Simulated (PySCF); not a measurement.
PySCF 2.14 output of an unrestricted BP86 calculation on a single atom or ion in cc-pwCVTZ-X2C, with the spin-free X2C one-electron Hamiltonian (Gaussian nucleus):

```
SCF conv_tol = 1e-09
number electrons alpha = 46  beta = 43
    A. D. Becke.,  Phys. Rev. A 38, 3098 (1988)
    J. P. Perdew.,  Phys. Rev. B 33, 8822 (1986)
cycle= 1 E= -27212.9879996978  delta_E= -0.034  |g|= 0.143  |ddm|= 0.907
cycle= 2 E= -27212.9867985695  delta_E= 0.0012  |g|= 0.114  |ddm|= 1.19
cycle= 3 E= -27212.9843567988  delta_E= 0.00244  |g|= 0.0775  |ddm|= 1.03
cycle= 4 E= -27212.9857320601  delta_E= -0.00138  |g|= 0.0404  |ddm|= 0.363
cycle= 5 E= -27212.9862329426  delta_E= -0.000501  |g|= 0.0154  |ddm|= 0.137
cycle= 6 E= -27212.9870762991  delta_E= -0.000843  |g|= 0.0141  |ddm|= 0.263
cycle= 7 E= -27212.9869234709  delta_E= 0.000153  |g|= 0.018  |ddm|= 0.329
cycle= 8 E= -27212.9867511631  delta_E= 0.000172  |g|= 0.0172  |ddm|= 0.0603
cycle= 9 E= -27212.9865884867  delta_E= 0.000163  |g|= 0.0214  |ddm|= 0.0782
cycle= 10 E= -27212.9861776481  delta_E= 0.000411  |g|= 0.0151  |ddm|= 0.499
cycle= 11 E= -27212.9865971144  delta_E= -0.000419  |g|= 0.0276  |ddm|= 0.277
cycle= 12 E= -27212.986634392  delta_E= -3.73e-05  |g|= 0.0241  |ddm|= 0.137
cycle= 13 E= -27212.9862845247  delta_E= 0.00035  |g|= 0.00665  |ddm|= 0.406
cycle= 14 E= -27212.9862887191  delta_E= -4.19e-06  |g|= 0.0064  |ddm|= 0.228
cycle= 15 E= -27212.9862114591  delta_E= 7.73e-05  |g|= 0.00446  |ddm|= 0.119
cycle= 16 E= -27212.9861977594  delta_E= 1.37e-05  |g|= 0.0013  |ddm|= 0.0663
cycle= 17 E= -27212.9861952091  delta_E= 2.55e-06  |g|= 0.00118  |ddm|= 0.00605
cycle= 18 E= -27212.9861909954  delta_E= 4.21e-06  |g|= 0.000468  |ddm|= 0.0293
cycle= 19 E= -27212.9861908892  delta_E= 1.06e-07  |g|= 0.000228  |ddm|= 0.00308
cycle= 20 E= -27212.9861908535  delta_E= 3.57e-08  |g|= 0.000134  |ddm|= 0.00146
cycle= 21 E= -27212.9861908433  delta_E= 1.02e-08  |g|= 7.71e-05  |ddm|= 0.00135
cycle= 22 E= -27212.9861908369  delta_E= 6.42e-09  |g|= 5.16e-05  |ddm|= 0.000517
cycle= 23 E= -27212.9861908337  delta_E= 3.23e-09  |g|= 1.59e-05  |ddm|= 0.000515
cycle= 24 E= -27212.9861908334  delta_E= 2.44e-10  |g|= 5.04e-06  |ddm|= 0.000292
converged SCF energy = -27212.9861908334  <S^2> = 3.7511181  2S+1 = 4.000559
```

The run itself started from symmetry-adapted Hartree-Fock orbitals and held the occupation by maximum overlap, on a logarithmic radial grid, so the iterations belong to that start.

Problem. Which element, charge and spin multiplicity is this?

Solution. Pa(2+) (protactinium, charge +2), multiplicity 4; the state was [Rn] 5f2 6d1, one real determinant.

⟨L²⟩ = 29.97 against 56 for a pure K term, so this real determinant mixes terms. Spin-orbit coupling, absent here, splits the open shell strongly.

The PySCF run behind this took 54 s on one thread of Arm Neoverse V1. The host was shared with other jobs. Work shared with other runs, such as the integrals, isn't counted.
